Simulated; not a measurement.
The numbers below are computed, except where a source is named.
Species: the molybdenum ion Mo2.5+. Configuration: [Kr] 4d(up 3, down 0.5) (fractional occupations, a model configuration).

Code: a radial shooting solver on a logarithmic mesh with Libxc functionals. Model: scalar-relativistic Kohn-Sham, PBEsol, spin-polarised, spherical densities, finite nucleus; Fermi nuclear charge, rms radius 4.4091 fm.

Energy parts (Ry):
total: -8090.33669
kinetic: 8341.07707
electron-nucleus: -19430.07688
Hartree: 3239.86027
exchange-correlation: -241.19716

Orbitals (lengths in bohr, moments of r in powers of bohr; r(90%) holds 90 % of the orbital's charge):
[
 {"orbital": "1s up", "occ.": "1", "eigenvalue (Ry)": "-1457.838", "<r^4>": "7.219e-06", "<r^2>": "0.001670", "r(90%)": "0.0630", "<1/r>": "43.53"},
 {"orbital": "1s down", "occ.": "1", "eigenvalue (Ry)": "-1457.839", "<r^4>": "7.219e-06", "<r^2>": "0.001670", "r(90%)": "0.0630", "<1/r>": "43.53"},
 {"orbital": "2s up", "occ.": "1", "eigenvalue (Ry)": "-207.5261", "<r^4>": "0.001338", "<r^2>": "0.02788", "r(90%)": "0.238", "<1/r>": "9.799"},
 {"orbital": "2s down", "occ.": "1", "eigenvalue (Ry)": "-207.5036", "<r^4>": "0.001337", "<r^2>": "0.02788", "r(90%)": "0.238", "<1/r>": "9.800"},
 {"orbital": "2p up", "occ.": "3", "eigenvalue (Ry)": "-185.7625", "<r^4>": "0.0009583", "<r^2>": "0.02194", "r(90%)": "0.218", "<1/r>": "9.530"},
 {"orbital": "2p down", "occ.": "3", "eigenvalue (Ry)": "-185.7456", "<r^4>": "0.0009581", "<r^2>": "0.02194", "r(90%)": "0.218", "<1/r>": "9.530"},
 {"orbital": "3s up", "occ.": "1", "eigenvalue (Ry)": "-36.85020", "<r^4>": "0.06901", "<r^2>": "0.2110", "r(90%)": "0.634", "<1/r>": "3.364"},
 {"orbital": "3s down", "occ.": "1", "eigenvalue (Ry)": "-36.83719", "<r^4>": "0.06894", "<r^2>": "0.2110", "r(90%)": "0.634", "<1/r>": "3.363"},
 {"orbital": "3p up", "occ.": "3", "eigenvalue (Ry)": "-29.72070", "<r^4>": "0.07622", "<r^2>": "0.2161", "r(90%)": "0.651", "<1/r>": "3.200"},
 {"orbital": "3p down", "occ.": "3", "eigenvalue (Ry)": "-29.70614", "<r^4>": "0.07609", "<r^2>": "0.2160", "r(90%)": "0.651", "<1/r>": "3.200"},
 {"orbital": "3d up", "occ.": "5", "eigenvalue (Ry)": "-18.11360", "<r^4>": "0.08365", "<r^2>": "0.2076", "r(90%)": "0.664", "<1/r>": "2.968"},
 {"orbital": "3d down", "occ.": "5", "eigenvalue (Ry)": "-18.09183", "<r^4>": "0.08332", "<r^2>": "0.2074", "r(90%)": "0.664", "<1/r>": "2.968"},
 {"orbital": "4s up", "occ.": "1", "eigenvalue (Ry)": "-6.61023", "<r^4>": "2.855", "<r^2>": "1.377", "r(90%)": "1.60", "<1/r>": "1.235"},
 {"orbital": "4s down", "occ.": "1", "eigenvalue (Ry)": "-6.48980", "<r^4>": "2.810", "<r^2>": "1.365", "r(90%)": "1.60", "<1/r>": "1.242"},
 {"orbital": "4p up", "occ.": "3", "eigenvalue (Ry)": "-4.69696", "<r^4>": "4.571", "<r^2>": "1.708", "r(90%)": "1.81", "<1/r>": "1.098"},
 {"orbital": "4p down", "occ.": "3", "eigenvalue (Ry)": "-4.56423", "<r^4>": "4.511", "<r^2>": "1.694", "r(90%)": "1.80", "<1/r>": "1.105"},
 {"orbital": "4d up", "occ.": "3", "eigenvalue (Ry)": "-2.02104", "<r^4>": "18.51", "<r^2>": "3.227", "r(90%)": "2.57", "<1/r>": "0.7956"},
 {"orbital": "4d down", "occ.": "0.5", "eigenvalue (Ry)": "-1.87562", "<r^4>": "19.70", "<r^2>": "3.292", "r(90%)": "2.61", "<1/r>": "0.7944"}
]

The highest occupied level is 4d down at -25.519 eV. Summed over all electrons, <r^2> = 28.26 bohr^2, which gives a Langevin (diamagnetic) susceptibility term of -22.4 x 10^-6 cm^3/mol. The electron density at the nucleus is 9.253e+04 e/bohr^3 (large components only).

The run behind this took 0.14 s on one thread (processor not recorded).
